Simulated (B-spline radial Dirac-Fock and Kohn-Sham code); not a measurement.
Auger decay of the 2p3/2 hole in Rn

System: neutral radon, configuration [Xe] 4f14 5d10 6s2 6p6.

Input file task.json (cfg lists n, l and occupation; rrms is the nuclear radius in fm):

```json
{"items": [{
  "Z": 86,
  "q": 0,
  "cfg": [[1, 0, 2], [2, 0, 2], [2, 1, 6], [3, 0, 2], [3, 1, 6], [3, 2, 10], [4, 0, 2], [4, 1, 6], [4, 2, 10], [4, 3, 14], [5, 0, 2], [5, 1, 6], [5, 2, 10], [6, 0, 2], [6, 1, 6]],
  "A": 222,
  "rrms": 5.6915,
  "do": ["binding", "quiet", "decay"],
  "holes": ["K", "L1", "L2", "L3", "M1", "M2", "M3", "M4", "M5", "N1", "N2", "N3", "N4", "N5", "N6", "N7"]
}]}
```

Launch: `python xray_run.py task.json out`

These are calculated numbers from an atomic code on a B-spline grid; the model is a relativistic independent-particle model: LDA orbitals of the hole state, radiative multipoles to third order, Auger rates from the Coulomb interaction with a continuum orbital, Dirac-Fock energies. Kinetic energies are configuration averages from the vacuum level; the two-hole energies are estimated from single-hole states.

```csv
transition,kinetic energy (eV),width (meV),share (%)
L3-M1M3,6520.2,127,3.0
L3-M2M3,6834.0,219,5.2
L3-M3M3,7457.4,256,6.0
L3-M3M4,7973.7,289,6.8
L3-M3M5,8107.8,382,9.0
L3-M4M5,8614.0,803,18.9
L3-M5M5,8745.3,508,12.0
L3-M4N5,11014.8,122,2.9
L3-M5N4,11112.7,149,3.5
L3-M5N5,11144.0,178,4.2
```

The listed channels hold 71 % of the non-radiative rate. Summed by principal shells, of 4.24 eV in all: LMM 65.5 %, LMN 26.6 %, LMO 4.2 %, LNN 2.5 %, LNO 0.8 %, LMP 0.2 %.
